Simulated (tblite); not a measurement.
C₅H₁₂AlAsO.
SMILES with atom numbers: `[CH2:1]=[C:2]([CH2:3][AsH2+:4][AlH3-:5])[C:6]([CH3:7])=[O:8]` (hydrogens: H9, H10 on C1; H11, H12 on C3; H13, H14 on As4; H15, H16, H17 on Al5; H18, H19, H20 on C7)
Bond orders are those of one Lewis drawing.

Computed with GFN2-xTB (tblite), gas phase: L-BFGS steps from a force-field or distance-geometry start until the largest atomic force falls under 0.01 eV/Å.

Step 43: E = -660.8557 eV
```
atom  x, y, z in Å  |  force x, y, z in eV/Å
C1     -1.6367   -1.5463   -1.3862    0.011   0.019  -0.004
C2     -1.2249   -0.4953   -0.6732   -0.018  -0.042   0.074
C3      0.1382    0.0866   -0.8594   -0.057  -0.016   0.009
As4     1.4470   -0.7118    0.3944    0.050  -0.040   0.052
Al5     3.4810    0.6961   -0.4397   -0.010   0.022  -0.018
C6     -2.1392    0.0455    0.3809   -0.010  -0.018   0.005
C7     -1.6834    1.2742    1.1286   -0.004   0.012  -0.020
O8     -3.2065   -0.4720    0.6171    0.026  -0.028  -0.045
H9     -2.6104   -1.9793   -1.2211    0.041   0.044   0.005
H10    -1.0118   -1.9886   -2.1471   -0.053  -0.004  -0.010
H11     0.1577    1.1700   -0.7213    0.021   0.017  -0.005
H12     0.5054   -0.1258   -1.8677    0.029  -0.005  -0.003
H13     1.2705   -2.1220   -0.0617    0.000   0.010  -0.020
H14     0.5052   -0.9613    1.5361    0.002  -0.012   0.012
H15     3.1887    0.1829   -1.9029    0.008   0.010  -0.013
H16     2.8040    2.0399    0.0216   -0.021   0.019  -0.016
H17     4.7487    0.1660    0.2972   -0.033  -0.019   0.015
H18    -2.3920    1.4864    1.9245   -0.023   0.010   0.015
H19    -1.6594    2.1196    0.4446    0.002   0.053  -0.021
H20    -0.6874    1.1458    1.5557    0.039  -0.031  -0.012
```

Step 44: E = -660.8569 eV
```
atom  x, y, z in Å  |  force x, y, z in eV/Å
C1     -1.6375   -1.5416   -1.3897    0.015   0.004  -0.001
C2     -1.2232   -0.4930   -0.6738   -0.012  -0.065   0.067
C3      0.1434    0.0832   -0.8563   -0.079   0.000  -0.018
As4     1.4462   -0.7128    0.4038    0.058  -0.024   0.043
Al5     3.4721    0.6996   -0.4401    0.004   0.001  -0.011
C6     -2.1372    0.0467    0.3817   -0.010  -0.046  -0.018
C7     -1.6804    1.2750    1.1292   -0.010  -0.006  -0.035
O8     -3.2032   -0.4740    0.6174    0.037  -0.002  -0.034
H9     -2.6110   -1.9761   -1.2241    0.050   0.066   0.003
H10    -1.0149   -1.9858   -2.1522   -0.054   0.014   0.006
H11     0.1670    1.1676   -0.7291    0.011   0.032   0.027
H12     0.5125   -0.1328   -1.8627    0.035  -0.032  -0.014
H13     1.2762   -2.1206   -0.0583    0.001  -0.007  -0.023
H14     0.4992   -0.9685    1.5384   -0.008  -0.013   0.025
H15     3.1752    0.1806   -1.8995    0.010   0.010  -0.022
H16     2.7968    2.0432    0.0183   -0.027   0.031  -0.012
H17     4.7420    0.1696    0.2945   -0.036  -0.014   0.013
H18    -2.3881    1.4861    1.9258   -0.019   0.016   0.025
H19    -1.6572    2.1202    0.4450    0.003   0.054  -0.019
H20    -0.6830    1.1440    1.5524    0.033  -0.021  -0.003
```

**Question.** Estimate the geometry and energy of step 45. (The exact step hangs on the optimiser's Hessian estimate; all steps are aligned on step 44, rigid shifts and turns removed.)

**Answer.** E = -660.8582 eV, largest force 0.081 eV/Å
```
atom  x, y, z in Å  |  force x, y, z in eV/Å
C1     -1.6380   -1.5362   -1.3934    0.016  -0.012   0.007
C2     -1.2212   -0.4914   -0.6733    0.015  -0.068   0.041
C3      0.1480    0.0795   -0.8533   -0.057   0.017  -0.034
As4     1.4468   -0.7146    0.4143    0.041   0.002   0.020
Al5     3.4621    0.7036   -0.4410    0.012  -0.013  -0.005
C6     -2.1349    0.0477    0.3824   -0.003  -0.059  -0.030
C7     -1.6777    1.2761    1.1296   -0.012  -0.018  -0.039
O8     -3.1994   -0.4764    0.6172    0.028   0.018  -0.014
H9     -2.6110   -1.9714   -1.2274    0.033   0.074   0.005
H10    -1.0188   -1.9823   -2.1575   -0.041   0.028   0.010
H11     0.1780    1.1653   -0.7375   -0.008   0.030   0.057
H12     0.5206   -0.1416   -1.8575    0.028  -0.055  -0.014
H13     1.2829   -2.1193   -0.0547    0.005  -0.024  -0.025
H14     0.4936   -0.9771    1.5408   -0.017  -0.014   0.037
H15     3.1610    0.1788   -1.8965    0.012   0.011  -0.031
H16     2.7886    2.0479    0.0139   -0.031   0.039  -0.008
H17     4.7325    0.1722    0.2924   -0.034  -0.008   0.012
H18    -2.3848    1.4859    1.9275   -0.002   0.019   0.019
H19    -1.6553    2.1220    0.4455    0.004   0.040  -0.008
H20    -0.6784    1.1421    1.5490    0.010  -0.007  -0.001
```

The energy changes by -0.0013 eV. The first-order estimate −F·Δx gives -0.0017 eV and the mean of the old and new forces, exact on a quadratic surface, -0.0013 eV. The step makes an angle of 79° with the force vector and moves no atom by more than 0.015 Å.

What follows is the cost of the whole relaxation. The run took 3.1 s wall on an Arm Neoverse N1 with one thread, shared host with 64 logical CPUs at a one-minute load of 59.
